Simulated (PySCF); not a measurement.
# Complexes of selenium difluoride

Gas-phase complexes of selenium difluoride, each in one structure from a short search with a few starts, optimised by PBE0-D3(BJ)/def2-SVPD or PBE0-D3(BJ)/def2-TZVPD; other ways of binding may lie lower. Energies in kcal/mol, wB97M-D3(BJ)/def2-TZVPD, counterpoise-corrected (PySCF): interaction is complex less parts frozen as they stand in it, binding adds what it costs to deform them. Contacts are written partner···selenium difluoride; electrostatic, Pauli and orbital are terms of the uncorrected same energy, whose rest is dispersion or correlation.

1 other partner is left out, for which the search missed the form known or expected to bind best.

Frequency runs check only 4 of the 7 structures; an imaginary mode is left, so that the point isn't a minimum, in the complex with dinitrogen (20i cm⁻¹).

Task: Order these partners of selenium difluoride by binding energy, strongest first: phosphine, acetylene, hydrogen sulfide, dinitrogen, ethylene, cyanide, bromide.

Result: cyanide (-40.2), bromide (-26.2), hydrogen sulfide (-4.8), phosphine (-3.7), acetylene (-3.4), ethylene (-1.8), dinitrogen (-0.6).
| partner | contact | distance (Å) | binding | interaction | electrostatic | Pauli | orbital |
| --- | --- | --- | --- | --- | --- | --- | --- |
| cyanide | C···Se | 1.99 | -40.2 | -58.6 | -165.7 | 238.6 | -131.2 |
| bromide | Br···Se | 2.64 | -26.2 | -33.2 | -64.6 | 81.4 | -49.3 |
| hydrogen sulfide | S···Se | 2.89 | -4.8 | -5.3 | -20.0 | 28.5 | -12.6 |
| phosphine | P···Se | 2.73 | -3.7 | -5.9 | -34.2 | 54.5 | -24.9 |
| acetylene | C···Se | 2.66 | -3.4 | -5.2 | -24.9 | 40.2 | -18.9 |
| ethylene | C···Se | 2.44 | -1.8 | -7.1 | -52.8 | 92.8 | -45.1 |
| dinitrogen | N···Se | 3.65 | -0.6 | -0.6 | -0.4 | 0.8 | -0.2 |

Timing: 11 timed runs behind this (inputs of 4 to 9 atoms) took 21 s to 13 min of wall time each (median 65 s), on one thread of various AMD EPYC, Arm Neoverse and Intel Xeon processors. The hosts were shared, so the times are rough.
